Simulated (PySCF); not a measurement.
Theory: delta-SCF UKS SCAN, pcX-2 on the ionised atom, pcseg-1 elsewhere, spin-free X2C in PySCF. Geometries: PBE0-D3(BJ)/def2-SVP; isolated species, one conformer each. Values against the vacuum level.

**Question.** Rank by computed C 1s binding energy, lowest first.
A. C1 in `[CH2:1]=[CH:2][AlH:3][Br:4]`
B. Carbon in `[CH3][Ti]([CH3])([Cl])[Cl]`
C. Carbon in `BrC(Br)(F)Cl`
D. C4 in `[CH3:1][C+:2]([CH3:3])[CH:4]1[CH2:5][CH2:6]1`

**Answer.** B (289.90 eV), A (290.88 eV), D (296.41 eV), C (297.06 eV).

The highest is bonded to F, Cl and 2 Br, the lowest to 3 H and Ti; the range is 7.16 eV.

---

Computed, not measured: delta-SCF UKS SCAN, pcX-2 on the ionised atom, pcseg-1 elsewhere, spin-free X2C in PySCF 2.14.0. Geometries: PBE0-D3(BJ)/def2-SVP; isolated species, one conformer each. Values against the vacuum level.

Task: Rank by computed C 1s binding energy, lowest first.
A. C5 in `[CH2:1]=[C:2]([Cl:3])[O:4][CH3:5]`
B. C1 in `[CH2:1]=[C:2]([Cl:3])[CH2:4][OH:5]`
C. C3 in `[CH3:1][O:2]/[CH:3]=[CH:4]\[Cl:5]`
D. C4 in `[CH3:1][O:2]/[CH:3]=[CH:4]/[Cl:5]`

Result: B (290.73 eV), D (291.51 eV), C (292.35 eV), A (292.71 eV).

From the lowest up, the atoms are bonded to: C (double bond) and 2 H (290.73); Cl, C (double bond) and H (291.51); O, C (double bond) and H (292.35); O and 3 H (292.71).

Run times: 8 timed runs behind this (inputs of 5 to 17 atoms) took 14 to 65 s of wall time each (median 30 s), on one thread of Arm Neoverse V2 or Intel Xeon Platinum 8488C (where recorded). Some hosts were shared, so the times are rough.
